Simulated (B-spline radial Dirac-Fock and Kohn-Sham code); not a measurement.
# Magnetic form factor of the 5f shell of No⁶⁺

System: No⁶⁺, 1s2 2s2 2p6 3s2 3p6 3d10 4s2 4p6 4d10 4f14 5s2 5p6 5d10 5f10 6s2 6p6.

Input of the calculation (task.json; shells as n, l, electrons):

```json
{"items": [{
  "Z": 102,
  "q": 6,
  "cfg": [[1, 0, 2], [2, 0, 2], [2, 1, 6], [3, 0, 2], [3, 1, 6], [3, 2, 10], [4, 0, 2], [4, 1, 6], [4, 2, 10], [4, 3, 14], [5, 0, 2], [5, 1, 6], [5, 2, 10], [5, 3, 10], [6, 0, 2], [6, 1, 6]],
  "A": 259,
  "rrms": 5.8989,
  "do": ["scatter"],
  "s": [0.0, 0.05, 0.1, 0.15, 0.2, 0.25, 0.3, 0.35, 0.4, 0.45, 0.5, 0.6, 0.7, 0.8, 0.9, 1.0, 1.1, 1.2, 1.4, 1.6, 1.8, 2.0, 2.5, 3.0, 3.5, 4.0, 5.0, 6.0],
  "pz": [0, 0.1, 0.14, 0.21, 0.3, 0.43, 0.61, 0.88, 1.3, 1.8, 2.6, 3.8, 5.4, 7.8, 11.0, 16.0, 23.0, 33.0, 48.0, 69.0, 99.0],
  "hv_scatter": [2000, 8047.8, 10000, 17479.3, 30000, 200000, 500000, 1000000]
}]}
```

Launch: `python xray_run.py task.json out`

These are calculated numbers from an atomic code on a B-spline grid; the model is Dirac-Fock densities. ⟨j_K⟩ is the integral of the 5f radial density with the spherical Bessel function j_K(4πsr), s = sin θ/λ.

Hund's rules give S = 2, L = 6, J = 8 for 5f10, so g = 1.250, and the dipole approximation is F = ⟨j0⟩ + C₂⟨j2⟩ with C₂ = (2 − g)/g = 0.600.

| s (Å⁻¹) | ⟨j0⟩ | ⟨j2⟩ | ⟨j4⟩ | ⟨j6⟩ | F (dipole) |
| --- | --- | --- | --- | --- | --- |
| 0 | 1.0000 | 0.0000 | 0.0000 | 0.0000 | 1.0000 |
| 0.05 | 0.9820 | 0.0072 | 0.0000 | 0.0000 | 0.9863 |
| 0.1 | 0.9300 | 0.0276 | 0.0003 | 0.0000 | 0.9465 |
| 0.15 | 0.8495 | 0.0581 | 0.0016 | 0.0000 | 0.8843 |
| 0.2 | 0.7484 | 0.0943 | 0.0045 | 0.0001 | 0.8050 |
| 0.25 | 0.6359 | 0.1316 | 0.0098 | 0.0005 | 0.7149 |
| 0.3 | 0.5206 | 0.1657 | 0.0177 | 0.0013 | 0.6200 |
| 0.35 | 0.4098 | 0.1933 | 0.0281 | 0.0027 | 0.5258 |
| 0.4 | 0.3090 | 0.2126 | 0.0404 | 0.0050 | 0.4366 |
| 0.45 | 0.2215 | 0.2230 | 0.0539 | 0.0083 | 0.3552 |
| 0.5 | 0.1488 | 0.2247 | 0.0675 | 0.0126 | 0.2836 |
| 0.6 | 0.0471 | 0.2070 | 0.0920 | 0.0237 | 0.1713 |
| 0.7 | -0.0053 | 0.1713 | 0.1087 | 0.0368 | 0.0975 |
| 0.8 | -0.0236 | 0.1291 | 0.1157 | 0.0497 | 0.0539 |
| 0.9 | -0.0217 | 0.0888 | 0.1138 | 0.0605 | 0.0316 |
| 1 | -0.0104 | 0.0549 | 0.1049 | 0.0681 | 0.0225 |
| 1.1 | 0.0034 | 0.0292 | 0.0915 | 0.0721 | 0.0209 |
| 1.2 | 0.0157 | 0.0117 | 0.0760 | 0.0726 | 0.0227 |
| 1.4 | 0.0303 | -0.0040 | 0.0455 | 0.0653 | 0.0280 |
| 1.6 | 0.0320 | -0.0038 | 0.0218 | 0.0516 | 0.0298 |

Radial moments of the shell: ⟨r²⟩ = 0.9861, ⟨r⁴⟩ = 1.675, ⟨r⁶⟩ = 4.577 in powers of bohr.
